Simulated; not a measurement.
**A correction line for SPW92/def2-TZVPP: atomisation enthalpy at 298 K**

The atomisation enthalpy at 298 K in kJ/mol of 7 N-containing molecules: x at SPW92/def2-TZVPP, y from tabulated heats of molecules and atoms (CRC Handbook of Chemistry and Physics). Shapes, held fixed at every level: PBE0-D4/def2-TZVP. Flexible molecules stand in one conformer, not always the lowest. Computed values hold a harmonic thermal term (PBE0-D4/def2-TZVP) and the atoms' spin-orbit lowering. Programs: an electronic-structure code.

```
                      molecule  x (kJ/mol)  y (kJ/mol)
       CH6N2 (methylhydrazine)        3360        2875
C2H8N2 (1,2-dimethylhydrazine)        4680        4030
      C3H7N (cyclopropylamine)        4708           ?
    C3H7NO (dimethylformamide)        5360        4591
    C4H7NO (2-methyloxazoline)        6133        5246
       C5H7N (1-methylpyrrole)        6386        5480
   C6H9N (2,5-dimethylpyrrole)        7771        6696
```

**Question.** Fit y = c + s·x to the known rows and predict y for C3H7N.

**Answer.** 
1. Means of the 6 rows: x = 5615.00, y = 4819.7.
2. Σ(Δx)² = 11535376, Σ(Δx·Δy) = 9957204, so the slope is 9957204/11535376 = 0.86319.
3. Intercept: 4819.7 − (0.86319) × 5615.00 = -27.1. The largest residual of the fit is 21.
4. C3H7N: -27.1 + 0.86319 × 4708 = 4037 kJ/mol.

The tabulated heats give 4072 kJ/mol, so the prediction is off by -35 kJ/mol, more than the largest residual. Uncorrected, SPW92/def2-TZVPP misses C3H7N by +636 kJ/mol, and the other rows by 795 on average. The line removes about 95 % of this miss. Left out in turn, the other rows are missed by 18 kJ/mol on average, so much of the error is systematic among these molecules.

Timing: 14 timed runs behind this (inputs of 9 to 16 atoms) needed 0.55 s to 3.5 min of wall time each (median 26 s), on 2 to 4 threads of various AMD EPYC, Arm Neoverse and Intel Xeon processors (where recorded), plus one NVIDIA H100 GPU for 2 of the runs. Launch command of the longest: `dft run in.yaml --threads 4 --pin off --events-out ev --progress --plain --max-ram 10444MiB`. Some hosts and some GPUs were shared, and the program was a development build.
